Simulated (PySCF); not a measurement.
Positional isomers: furan fluoro+boryl. All species are isolated molecules in the gas phase. One relaxed conformer stands for each flexible species; it need not be the lowest. Strings in code marks are SMILES.

Level of theory: PySCF 2.14.0 with M06-2X/def2-TZVP // B3LYP-D3(BJ)/def2-SVP. Delta-SCF ions had no search for a lower state. Excitations are Tamm–Dancoff values on a coarser integration grid. The basis has no diffuse functions, so Rydberg states are missing or too high.

| species | S1 excitation (TDA) (eV) | vertical ionisation energy (Delta-SCF) (eV) | S1 oscillator strength | HOMO (eV) |
|---|---|---|---|---|
| `Bc1cc(F)co1` | 5.09 | ___ | 0.445 | -8.36 |
| `c1(ccc(B)o1)F` | 5.16 | ___ | 0.508 | ___ |
| `c1(B)c(occ1)F` | 5.21 | 9.29 | 0.125 | -8.21 |
| `c1oc(c(c1)F)B` | 5.31 | 9.47 | ___ | -8.44 |

Question: Complete the blanks.

Answer: 
- `Bc1cc(F)co1`, vertical ionisation energy (Delta-SCF) (eV): 9.41
- `c1(ccc(B)o1)F`, vertical ionisation energy (Delta-SCF) (eV): 9.32
- `c1(ccc(B)o1)F`, HOMO (eV): -8.26
- `c1oc(c(c1)F)B`, S1 oscillator strength: 0.513
